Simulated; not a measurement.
All-electron atom: Db in [Rn] 5f14 6d3.5 7s1.5 (fractional occupations, a model configuration).

All-electron calculation, Dirac Kohn-Sham, BLYP, spin-unpolarised, spherical densities, point nucleus; open shells fill j = l - 1/2 first. Program: a radial shooting solver on a logarithmic mesh with Libxc functionals.

Energy parts (hartree):
| part | energy |
|---|---|
| total | -39794.6487 |
| kinetic | 53912.2674 |
| electron-nucleus | -107574.2259 |
| Hartree | 14487.5241 |
| exchange-correlation | -620.2142 |

Orbitals (lengths in bohr, moments of r in powers of bohr; r(90%) holds 90 % of the orbital's charge):
[
 {"orbital": "1s1/2", "occ.": "2", "eigenvalue (hartree)": "-5946.971", "<r>": "0.01100", "r(90%)": "0.0208"},
 {"orbital": "2s1/2", "occ.": "2", "eigenvalue (hartree)": "-1171.657", "<r>": "0.04529", "r(90%)": "0.0727"},
 {"orbital": "2p1/2", "occ.": "2", "eigenvalue (hartree)": "-1133.171", "<r>": "0.03589", "r(90%)": "0.0621"},
 {"orbital": "2p3/2", "occ.": "4", "eigenvalue (hartree)": "-854.0525", "<r>": "0.04810", "r(90%)": "0.0784"},
 {"orbital": "3s1/2", "occ.": "2", "eigenvalue (hartree)": "-307.6504", "<r>": "0.1191", "r(90%)": "0.177"},
 {"orbital": "3p1/2", "occ.": "2", "eigenvalue (hartree)": "-290.4251", "<r>": "0.1110", "r(90%)": "0.169"},
 {"orbital": "3p3/2", "occ.": "4", "eigenvalue (hartree)": "-223.9114", "<r>": "0.1328", "r(90%)": "0.199"},
 {"orbital": "3d3/2", "occ.": "4", "eigenvalue (hartree)": "-198.6467", "<r>": "0.1136", "r(90%)": "0.177"},
 {"orbital": "3d5/2", "occ.": "6", "eigenvalue (hartree)": "-186.4509", "<r>": "0.1197", "r(90%)": "0.185"},
 {"orbital": "4s1/2", "occ.": "2", "eigenvalue (hartree)": "-84.28280", "<r>": "0.2564", "r(90%)": "0.368"},
 {"orbital": "4p1/2", "occ.": "2", "eigenvalue (hartree)": "-76.28789", "<r>": "0.2530", "r(90%)": "0.367"},
 {"orbital": "4p3/2", "occ.": "4", "eigenvalue (hartree)": "-57.83986", "<r>": "0.2937", "r(90%)": "0.424"},
 {"orbital": "4d3/2", "occ.": "4", "eigenvalue (hartree)": "-45.80383", "<r>": "0.2862", "r(90%)": "0.423"},
 {"orbital": "4d5/2", "occ.": "6", "eigenvalue (hartree)": "-42.64798", "<r>": "0.2975", "r(90%)": "0.438"},
 {"orbital": "4f5/2", "occ.": "6", "eigenvalue (hartree)": "-26.79477", "<r>": "0.2782", "r(90%)": "0.425"},
 {"orbital": "4f7/2", "occ.": "8", "eigenvalue (hartree)": "-25.89357", "<r>": "0.2835", "r(90%)": "0.433"},
 {"orbital": "5s1/2", "occ.": "2", "eigenvalue (hartree)": "-20.15254", "<r>": "0.5149", "r(90%)": "0.725"},
 {"orbital": "5p1/2", "occ.": "2", "eigenvalue (hartree)": "-16.77425", "<r>": "0.5281", "r(90%)": "0.750"},
 {"orbital": "5p3/2", "occ.": "4", "eigenvalue (hartree)": "-11.78183", "<r>": "0.6119", "r(90%)": "0.868"},
 {"orbital": "5d3/2", "occ.": "4", "eigenvalue (hartree)": "-6.98535", "<r>": "0.6598", "r(90%)": "0.955"},
 {"orbital": "5d5/2", "occ.": "6", "eigenvalue (hartree)": "-6.26099", "<r>": "0.6872", "r(90%)": "0.996"},
 {"orbital": "6s1/2", "occ.": "2", "eigenvalue (hartree)": "-3.01627", "<r>": "1.112", "r(90%)": "1.58"},
 {"orbital": "6p1/2", "occ.": "2", "eigenvalue (hartree)": "-1.95470", "<r>": "1.223", "r(90%)": "1.76"},
 {"orbital": "6p3/2", "occ.": "4", "eigenvalue (hartree)": "-1.12621", "<r>": "1.500", "r(90%)": "2.18"},
 {"orbital": "5f5/2", "occ.": "6", "eigenvalue (hartree)": "-0.85096", "<r>": "0.8909", "r(90%)": "1.39"},
 {"orbital": "5f7/2", "occ.": "8", "eigenvalue (hartree)": "-0.72880", "<r>": "0.9184", "r(90%)": "1.44"},
 {"orbital": "7s1/2", "occ.": "1.5", "eigenvalue (hartree)": "-0.21588", "<r>": "3.192", "r(90%)": "4.74"},
 {"orbital": "6d3/2", "occ.": "3.5", "eigenvalue (hartree)": "-0.10214", "<r>": "2.531", "r(90%)": "4.11"},
 {"orbital": "6d5/2", "occ.": "0", "eigenvalue (hartree)": "-0.06494", "<r>": "2.877", "r(90%)": "4.78"}
]

The highest occupied level is 6d3/2 at -2.779 eV. The density falls to 0.001 e/bohr^3 at r = 4.88 bohr.

The run behind this took 0.33 s on one thread (processor not recorded).
